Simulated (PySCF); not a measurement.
Calculated NMR parameters of O=C1CC(O[SiH](F)F)C1

| Property | Result |
| --- | --- |
| Formula | C4H6F2O2Si |
| SMILES | O=C1CC(O[SiH](F)F)C1 |
| InChI | InChI=1S/C4H6F2O2Si/c5-9(6)8-4-1-3(7)2-4/h4,9H,1-2H2 |
| Point group of the computed structure | C1 |
| Degrees of unsaturation | 2 |
| Carbon signals | 3 |
| Proton signals | 4 |

Structure with atom numbers: `[O:1]=[C:2]1[CH2:3][CH:4]([O:5][SiH:6]([F:7])[F:8])[CH2:9]1` (H(Xn): hydrogen on atom n). Ha(C3), Ha(C9) are cis to O5 on the ring; Hb(C3), Hb(C9) are trans to O5 on the ring.

Level of theory: coordinates at the GFN2-xTB level, shieldings: GIAO PBE0/pcSseg-1, in PySCF 2.14 (single conformer, non-relativistic, fast rotation and ring inversion assumed for equivalent nuclei, no solvent model).

References, each an isolated molecule treated in the same way: TMS for ¹H (σref 31.72), ¹³C (σref 186.93), ²⁹Si (σref 349.16); CFCl3 for ¹⁹F (σref 170.95); ¹⁷O (σref 336.08) against H2O.

| carbon | δC, type | δH (multiplicity) | HMBC from (2–3 bonds) | span of the C tensor (ppm) |
| --- | --- | --- | --- | --- |
| C2 | 205.8, C | – | H(C4), Ha(C3)/Ha(C9), Hb(C3)/Hb(C9) | 218 |
| C3/C9 | 58.8, CH2 | Hb(C3) 3.33 (m); Ha(C3) 3.56 (m) | H(C4), Ha(C3)/Ha(C9), Hb(C3)/Hb(C9) | 54 |
| C4 | 60.7, CH | 4.97 (m) | H(Si6), Ha(C3)/Ha(C9), Hb(C3)/Hb(C9) | 85 |

Other nuclei:
| atoms | nucleus | environment | δ (ppm) | σ (ppm) |
| --- | --- | --- | --- | --- |
| H(Si6) | ¹H | hydrogen on a silicon bonded to 2 F, O | 4.45 | 27.26 |
| F7/F8 | ¹⁹F | fluorine bonded to Si | -145.3 | 316.3 |
| Si6 | ²⁹Si | silicon bonded to 2 F, O, H | -66.7 | 415.8 |
| O1 | ¹⁷O | ketone oxygen | 676.2 | -340.1 |
| O5 | ¹⁷O | oxygen bonded to C, Si | 89.2 | 246.9 |

Carbon types of the structure: 1 × C, 1 × CH, 2 × CH2, leaving 1 H on heteroatoms. δC 205.8: ketone carbonyl carbon; the double bond to the heteroatom, with no lone-pair donor beside it, deshields it most. δC 60.7: sp3 CH bonded to O; deshielded by the electronegative neighbour. δC 58.8: sp3 CH2 α to a carbonyl; the adjacent C=O deshields it moderately. δH 4.97: hydrogen on an sp3 CH bonded to O; its carbon carries O, which withdraws density. δH 4.45: hydrogen on a silicon bonded to 2 F, O.

Splittings by ¹⁹F in the carbon and heteronuclear signals aren't shown, as no couplings were computed. Shifts are as computed. Against solution values, carbons near 30 ppm lie about +3 ppm off and those near 130 ppm about +5 ppm. Of 1309 compounds with measured shifts, 239 miss one by over three times the rms of a fit or turn the order of signals round; such compounds aren't used in these exercises. Unscaled 19F shifts against computed CFCl3 carry errors that often reach 10 to 50 ppm. Unscaled 17O shifts of doubly bonded oxygen tend to come out too high, by tens of ppm or more. Experimental scales use liquid or dissolved standards, which lie at an offset from isolated H2O (liquid H2O: subtract about 36 ppm). Multiplicities follow the n + 1 count of equivalent neighbours, as no J values were calculated; m marks all less simple cases, F and P coupling included.

The PBE0/pcSseg-1 NMR shielding run behind this (15 atoms in its input) took 57 s of wall time on one thread of Arm Neoverse N1, with a peak memory of 0.83 GiB. The host was shared with other jobs.
